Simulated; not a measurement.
All-electron atom: Fr43+ in [Kr] 4d8. All-electron calculation, scalar-relativistic Kohn-Sham, r2SCAN, spin-polarised, spherical densities, finite nucleus; open shells are filled with parallel spins first (spin-orbit coupling, left out, can overturn this in heavy ions); meta-GGA in the generalised Kohn-Sham scheme; Fermi nuclear charge, rms radius 5.6951 fm. Program: a radial shooting solver on a logarithmic mesh with Libxc functionals.

Unscreened Slater integrals over Kohn-Sham orbitals (eV). They are taken over the spin-up orbitals.

F0(4d,4d): 71.323
F2(4d,4d): 36.380
F4(4d,4d): 24.798
F0(4d,4p): 71.223
F2(4d,4p): 36.508
G1(4d,4p): 45.379
G3(4d,4p): 29.101
F0(4d,4s): 72.777
G2(4d,4s): 36.369
F0(4p,4p): 71.325
F2(4p,4p): 37.155
F0(4p,4s): 72.840
G1(4p,4s): 49.022
F0(4s,4s): 74.527

Derived for the open shells (J is the average intra-shell exchange parameter used in DFT+U). 4d: Racah B = F2/49 - 5 F4/441 = 0.4613 eV, C = 35 F4/441 = 1.968 eV, C/B = 4.27, F4/F2 = 0.682, J = (F2 + F4)/14 = 4.370 eV.

Time and hardware: the run behind this took 0.16 s of wall time on one thread (processor not recorded).
